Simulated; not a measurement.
Consider the formal exchange of groups at a Ge–H bond: GeH₄ + `BN(C)CN` → `B[N](C)[GeH3]` + CH₃NH₂.

Calculated with an electronic-structure code (gas phase, PBE0-D4/def2-TZVP geometries, no zero-point term in ΔE). CBS: MP2 limit from def2 TZ/QZ plus the TZ coupled-cluster correction, frozen cores. Functionals use def2-TZVPP. B3LYP here is the variant with VWN-RPA as its local correlation; programs differ in this. For Ge outer-core shells are correlated without core-valence functions, which leaves a few kJ/mol of doubt a bond. Scalar relativity is left out up to krypton. Each species was taken in one conformer, which may not be the lowest.

```
    level  ΔE (kJ/mol)
r2SCAN-D4        -31.0
    B3LYP        -36.2
```

(1) What does CCSD(T)/CBS give? (Estimate.)

Largest T1 diagnostic among the species: 0.013.

Answers

(1) The calculation gave: -40.8 kJ/mol. The listed levels differ from it by 9.8, 4.6 kJ/mol.

CCSD(T)/CBS has its own doubt, a few kJ/mol and more with outer-core shells, so smaller differences from it don't rank the levels.

Wall times of runs on species here: PBE0-D4/def2-TZVP vibrational analysis (3 runs), 17 to 63 s each. They ran on 2 threads of AMD EPYC 7R13 (where recorded), plus one NVIDIA H100 GPU for one of the runs. Some shared hosts and GPUs; development build.
